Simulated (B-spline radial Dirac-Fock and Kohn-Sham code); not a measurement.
**The M5-N45N45 Auger spectrum of Md⁵⁺**

System: mendelevium as Md⁵⁺ in the configuration [Rn] 5f10.

The run's input, task.json:

```json
{"items": [{
  "Z": 101,
  "q": 5,
  "cfg": [[1, 0, 2], [2, 0, 2], [2, 1, 6], [3, 0, 2], [3, 1, 6], [3, 2, 10], [4, 0, 2], [4, 1, 6], [4, 2, 10], [4, 3, 14], [5, 0, 2], [5, 1, 6], [5, 2, 10], [5, 3, 10], [6, 0, 2], [6, 1, 6]],
  "A": 258,
  "rrms": 5.8921,
  "do": ["binding", "quiet", "double"]
}]}
```

Run with: `python xray_run.py task.json out`

Method: Dirac-Fock energy differences between relaxed states, corrected for Breit and QED terms. Computed with a radial finite-basis atomic code. The two-hole levels come from diagonalising the Coulomb interaction among the jj configurations; intensities are independent-particle Coulomb rates. Kinetic energies are from the vacuum level. Electron correlation is not included. Open outer shells are spectators and are not coupled to the holes.

```tsv
kinetic energy (eV)	J	leading jj holes (weight)	leading LS term (weight)
2263.6	0	N4N4 (1.00)	³P0 (0.54)
2277.1	2	N4N4 (1.00)	³F2 (0.63)
2341.9	4	N4N5 (1.00)	¹G4 (0.84)
2342.8	1	N4N5 (1.00)	³P1 (1.00)
2345.1	2	N4N5 (1.00)	³P2 (0.51)
2350.5	3	N4N5 (1.00)	³F3 (1.00)
2403.2	0	N5N5 (1.00)	¹S0 (0.54)
2414.7	2	N5N5 (1.00)	¹D2 (0.49)
2419.5	4	N5N5 (1.00)	³F4 (0.84)
```

The intensity is shared as follows: 2419.5 eV 26.7 %, 2341.9 eV 21.4 %, 2414.7 eV 18.9 %, 2350.5 eV 10.4 %, 2345.1 eV 10.0 %, 2342.8 eV 6.4 %, 2403.2 eV 5.6 %, 2277.1 eV 0.5 %, 2263.6 eV 0.2 %.

The strongest line, by its leading LS label ³F4, lies at 2419.5 eV. The mean weight of the leading component is 1.00 in jj and 0.71 in LS coupling, so jj labels describe these levels better.

Run: 96 s of CPU time on 1 thread of Neoverse-N1 (shared host), peak memory 0.63 GiB.
